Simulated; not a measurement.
A made-up structure of C$_{2}$H$_{4}$B$_{2}$, closed shell:

```
8
angstrom
B -0.7765 1.8873 -0.4737
C -0.2248 0.5553 -0.1382
C 0.2302 -0.5528 0.1396
B 0.7766 -1.8873 0.4737
H -0.6343 2.3241 -1.5752
H -0.6071 0.4534 0.8452
H 1.8876 -1.9806 0.8995
H 0.1003 -2.8576 0.3143
```

It is relaxed with PBE-D4/def2-SVP and then PBE0-D4/def2-TZVP. Atoms count as bonded within 1.22 times the sum of their covalent radii (H–H: 0.88 Å). The end point is not checked to be a true minimum.

Problem. Does its bonding change? (A judgement: the text doesn't fix the answer.)

Solution. By the calculation: Yes. Formed: B1–H6; broken: C2–H6.

Where it ends: The first stage lowers the energy by 3.86 eV in 14 steps. It ends as C₂H₄B₂ ([BH2][C][C][BH2]):
```
atom    x (Å)    y (Å)    z (Å)
  B1  -0.7381   1.6305  -0.3042
  C2  -0.1500   0.2967  -0.0468
  C3   0.3384  -0.8113   0.1672
  B4   0.9261  -2.1450   0.4254
  H5  -0.6039   2.1374  -1.3763
  H6  -1.3409   2.1863   0.5630
  H7   2.0384  -2.2271   0.8502
  H8   0.2820  -3.1256   0.2065
```

Labels in which every atom is bracketed show which atoms are joined, not bond orders.

For scale, one of the runs: PBE0-D4/def2-TZVP relaxation, 148 basis functions, launched by `dft run in.yaml --threads 2 --pin off --events-out ev --progress --plain --max-ram 4352MiB`. Hardware: 2 CPU threads of an Arm Neoverse V2, shared host. Wall time about 11 s.
